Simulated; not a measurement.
Dispersion coefficients C6 (hartree bohr^6) between ground-configuration atoms and ions, from the Casimir-Polder integral (3/pi) of alpha_A(iw) alpha_B(iw). All-electron calculation, scalar-relativistic Kohn-Sham, exchange-only LDA, spin-unpolarised, spherical densities, finite nucleus; Fermi nuclear charge, rms radius of each element as measured or else 0.836 A^(1/3) + 0.57 fm. Program: a radial shooting solver on a logarithmic mesh with Libxc functionals. Response by self-consistent Sternheimer equations with the Hartree and adiabatic exchange-only LDA kernel, the relativistic mass of each level held fixed and spin-orbit coupling left out. For heavy and open-shell atoms this level of theory can miss by tens of per cent.

\begin{tabular}{lrrrrrrr}
C6 & Th+ & Zr & Si3+ & Fm3+ & Ga2+ & Pd3+ & Li \\ \hline
Th+ & 1231 &  &  &  &  &  &  \\
Zr & 1420 & 1685 &  &  &  &  &  \\
Si3+ & 114.8 & 127.6 & 11.19 &  &  &  &  \\
Fm3+ & 189.1 & 193.4 & 19.97 & 49.59 &  &  &  \\
Ga2+ & 173.7 & 189.5 & 17.27 & 33.97 & 27.35 &  &  \\
Pd3+ & 125.9 & 128.9 & 13.29 & 32.65 & 22.52 & 21.54 &  \\
Li & 1117 & 1419 & 91.73 & 117.6 & 131.8 & 78.19 & 1409 \\
\end{tabular}

Static polarisabilities (bohr^3): Th+ ([Rn] 6d1 7s2) 85.84, Zr ([Kr] 4d2 5s2) 120.8, Si3+ ([Ne] 3s1) 6.249, Fm3+ ([Rn] 5f11) 7.049, Ga2+ ([Ar] 3d10 4s1) 8.797, Pd3+ ([Kr] 4d7) 4.669, Li ([He] 2s1) 163.2. The combination rule 2 Ca Cb / ((alpha_b/alpha_a) Ca + (alpha_a/alpha_b) Cb) gives 19.62 for Si3+-Fm3+, against 19.97 from the integral.

Timing: 7 timed runs behind this took 0.08 to 1 s of wall time each (median 0.45 s), on one thread (processor not recorded).
